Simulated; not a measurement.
Born–Oppenheimer molecular dynamics of CH$_{2}$ClIO (6 atoms, charge 0, multiplicity 1). It starts from a relaxed structure.

Computed with RKS PBE0/def2-SVP.

```
ensemble                      : NVE (Milne-controlled integrator)
time step                     : 0.5 fs
steps asked                   : 300
starting velocities drawn for : 700 K
seed                          : 857447
```

Frames 5 fs apart, positions in Å.

Velocities at 75.0 fs (Å/ps):

```
O -4.70 -5.25 -5.92
C 7.70 2.86 -2.36
Cl 1.19 0.83 6.97
I -0.42 0.09 -1.09
H 4.50 12.46 21.82
H -10.47 -3.67 -7.25
```

```xyz
6
Properties=species:S:1:pos:R:3 time_fs=75.0 energy_less_start_eV=0.101 T=505
O 0.212 1.042 -0.546
C -0.309 -0.007 0.164
Cl 0.511 -0.384 1.696
I -0.214 -1.824 -1.102
H 1.166 0.945 -0.728
H -1.402 0.239 0.280
6
Properties=species:S:1:pos:R:3 time_fs=80.0 energy_less_start_eV=0.105 T=496
O 0.191 1.017 -0.571
C -0.277 0.011 0.144
Cl 0.516 -0.378 1.730
I -0.216 -1.823 -1.107
H 1.152 0.982 -0.607
H -1.334 0.165 0.285
6
Properties=species:S:1:pos:R:3 time_fs=85.0 energy_less_start_eV=0.209 T=296
O 0.180 1.006 -0.589
C -0.249 0.006 0.124
Cl 0.519 -0.369 1.760
I -0.218 -1.824 -1.113
H 1.153 1.006 -0.523
H -1.330 0.074 0.379
6
Properties=species:S:1:pos:R:3 time_fs=90.0 energy_less_start_eV=0.191 T=330
O 0.186 1.016 -0.601
C -0.248 -0.037 0.126
Cl 0.523 -0.355 1.783
I -0.220 -1.825 -1.118
H 1.146 1.058 -0.527
H -1.283 0.049 0.422
6
Properties=species:S:1:pos:R:3 time_fs=95.0 energy_less_start_eV=0.225 T=264
O 0.193 1.026 -0.594
C -0.247 -0.085 0.139
Cl 0.526 -0.339 1.798
I -0.222 -1.827 -1.124
H 1.160 1.102 -0.584
H -1.312 0.099 0.393
6
Properties=species:S:1:pos:R:3 time_fs=100.0 energy_less_start_eV=0.213 T=289
O 0.196 1.021 -0.566
C -0.243 -0.100 0.150
Cl 0.528 -0.322 1.805
I -0.224 -1.829 -1.129
H 1.162 1.070 -0.645
H -1.300 0.118 0.320
6
Properties=species:S:1:pos:R:3 time_fs=105.0 energy_less_start_eV=0.101 T=505
O 0.197 1.003 -0.520
C -0.231 -0.076 0.155
Cl 0.529 -0.304 1.803
I -0.225 -1.833 -1.135
H 1.145 0.952 -0.688
H -1.310 0.069 0.301
6
Properties=species:S:1:pos:R:3 time_fs=110.0 energy_less_start_eV=0.144 T=421
O 0.204 0.988 -0.470
C -0.230 -0.044 0.166
Cl 0.528 -0.287 1.794
I -0.226 -1.837 -1.140
H 1.129 0.817 -0.733
H -1.311 0.005 0.363
6
Properties=species:S:1:pos:R:3 time_fs=115.0 energy_less_start_eV=0.121 T=465
O 0.228 0.996 -0.436
C -0.255 -0.044 0.202
Cl 0.527 -0.271 1.783
I -0.226 -1.843 -1.144
H 1.092 0.752 -0.779
H -1.312 0.010 0.443
6
Properties=species:S:1:pos:R:3 time_fs=120.0 energy_less_start_eV=0.170 T=372
O 0.253 1.017 -0.413
C -0.289 -0.063 0.248
Cl 0.529 -0.259 1.772
I -0.225 -1.847 -1.148
H 1.092 0.748 -0.827
H -1.374 0.100 0.471
6
Properties=species:S:1:pos:R:3 time_fs=125.0 energy_less_start_eV=0.292 T=136
O 0.267 1.028 -0.393
C -0.318 -0.063 0.275
Cl 0.531 -0.251 1.765
I -0.225 -1.852 -1.151
H 1.080 0.757 -0.831
H -1.357 0.188 0.426
6
Properties=species:S:1:pos:R:3 time_fs=130.0 energy_less_start_eV=0.237 T=242
O 0.263 1.025 -0.372
C -0.317 -0.030 0.263
Cl 0.535 -0.250 1.764
I -0.225 -1.855 -1.152
H 1.088 0.742 -0.791
H -1.410 0.204 0.406
```

Of the whole run (150 fs, mean temperature of the second half 345 K): The conserved energy stayed within 0.011 meV per atom of its start (net change -0.00067 meV per atom), so the integration is sound. The temperature averaged 0.49 of the 700 K drawn at the start: a run that starts near a minimum puts about half its kinetic energy into the potential. A run of 0.15 ps of so small a system gives no equilibrium averages.

Time of the run: 11 min on 1 thread of Arm Neoverse V2 (shared host), peak memory 0.16 GiB.
